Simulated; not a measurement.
Values are calculated unless marked as measured or tabulated.
Species: Ac IV. Configuration: [Hg] 6p5 6f1 (not the ground configuration). Level of theory: scalar-relativistic Kohn-Sham, r2SCAN, spin-polarised, spherical densities, finite nucleus; open shells are filled with parallel spins first (spin-orbit coupling, left out, can overturn this in heavy ions); meta-GGA in the generalised Kohn-Sham scheme; Fermi nuclear charge, rms radius 5.6697 fm (a radial shooting solver on a logarithmic mesh with Libxc functionals).

Unscreened Slater integrals over Kohn-Sham orbitals (hartree). They are taken over the spin-up orbitals.

\begin{tabular}{lr}
integral & value \\ \hline
F0(6f,6f) & 0.17733 \\
F2(6f,6f) & 0.097318 \\
F4(6f,6f) & 0.066622 \\
F6(6f,6f) & 0.050056 \\
F0(6f,6p) & 0.22297 \\
F2(6f,6p) & 0.050854 \\
G2(6f,6p) & 0.0073691 \\
G4(6f,6p) & 0.0069217 \\
F0(6f,6s) & 0.22719 \\
G3(6f,6s) & 0.0080119 \\
F0(6f,5d) & 0.23820 \\
F2(6f,5d) & 0.033455 \\
F4(6f,5d) & 0.016422 \\
G1(6f,5d) & 0.027391 \\
G3(6f,5d) & 0.017554 \\
G5(6f,5d) & 0.012718 \\
F0(6p,6p) & 0.47937 \\
F2(6p,6p) & 0.26457 \\
F0(6p,6s) & 0.51631 \\
G1(6p,6s) & 0.32989 \\
F0(6p,5d) & 0.57973 \\
F2(6p,5d) & 0.19959 \\
G1(6p,5d) & 0.063379 \\
G3(6p,5d) & 0.059753 \\
F0(6s,6s) & 0.56863 \\
F0(6s,5d) & 0.66726 \\
G2(6s,5d) & 0.12022 \\
F0(5d,5d) & 0.93760 \\
F2(5d,5d) & 0.49712 \\
F4(5d,5d) & 0.33757 \\
\end{tabular}

Derived for the open shells (J is the average intra-shell exchange parameter used in DFT+U). 6p: J = F2/5 = 0.05291 hartree. 6f: F4/F2 = 0.685, F6/F2 = 0.514, J = (286 F2 + 195 F4 + 250 F6)/6435 = 0.008289 hartree.

The run behind this took 0.29 s of wall time on one thread (processor not recorded).
